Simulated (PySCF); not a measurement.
ZnHBr, SMILES [Br][ZnH]. Heavy atoms are numbered as in [ZnH:1][Br:3]. Hydrogens are named by the atom that carries them.

The structure is a stationary point at B3LYP-D3(BJ)/def2-TZVP.

These are PBE0/def2-TZVPD (PySCF) values and carry that method's errors.

Mulliken values depend strongly on the basis, most of all with diffuse functions as here. Atomic charges (e), one atom of each kind:

```tsv
atom	Mulliken	meta-Löwdin	IAO
Zn1 (ZnH)	0.05	1.02	1.13
H on Zn1	0.11	-0.36	-0.42
Br3	-0.16	-0.66	-0.71
```
